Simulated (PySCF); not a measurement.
# Structure from 2D NMR

Compound of formula C₇H₈P₂. Correlations simulated from computed shifts and the bond graph:

HSQC (one-bond C–H):
```
  δH     δC
7.41  138.8
7.40  138.3
7.25  135.5
4.27   54.8
```

COSY cross peaks (H two or three bonds apart, from the bond graph; peaks can be absent where the dihedral angle is near 90°):
```
  δH    δH
7.41  7.40
7.40  7.25
```

HMBC (two and three bonds, from the bond graph):
```
  δH                                δC
9.38                              54.8
7.41  145.9, 138.8, 138.3, 135.5, 54.8
7.40        145.9, 138.8, 138.3, 135.5
7.25                      138.8, 138.3
4.27                      145.9, 138.8
```

Carbons without hydrogens: δ 145.9.

Level of theory: PBE0-D3(BJ)/def2-SVP structure, CAM-B3LYP/pcSseg-1 with gauge-including orbitals, in PySCF (one computed conformer, equivalent nuclei averaged, relativity neglected, isolated molecule).

δ = σ(ref) − σ, references computed at the same level: $^{1}$H and $^{13}$C against TMS.

Exchangeable hydrogens are left out of these lists.

Q: Which molecule is this?

A: `[H]/P=P/Cc1ccccc1`.

Structure with atom numbers: `[H]/[P:1]=[P:2]/[CH2:3][c:4]1[cH:5][cH:6][cH:7][cH:8][cH:9]1` (H(Xn): hydrogen on atom n).

δC 145.9 is C4, a substituted aromatic carbon. δC 138.8 is C5/C9, an aromatic CH (δH 7.41). δC 138.3 is C6/C8, an aromatic CH (δH 7.40). δC 135.5 is C7, an aromatic CH (δH 7.25). δC 54.8 is C3, an sp3 CH2 bonded to P, on an aromatic ring (δH 4.27). HMBC from δH 7.41 reaches the proton-free carbon C4. HMBC from δH 7.40 reaches the proton-free carbon C4. HMBC from δH 4.27 reaches the proton-free carbon C4. COSY links 7.41–7.40, 7.40–7.25.

This is the structure that produced the data.

Shifts are as computed, not scaled to solution data. Of 1313 compounds with measured shifts, 239 miss one by over three times the rms of a fit or turn the order of signals round; such compounds aren't used in these exercises.

The CAM-B3LYP/pcSseg-1 NMR shielding run behind this (17 atoms in its input) took 46 s on one thread of Arm Neoverse V1, with a peak memory of 1.2 GiB. The host was shared, so the time is rough.
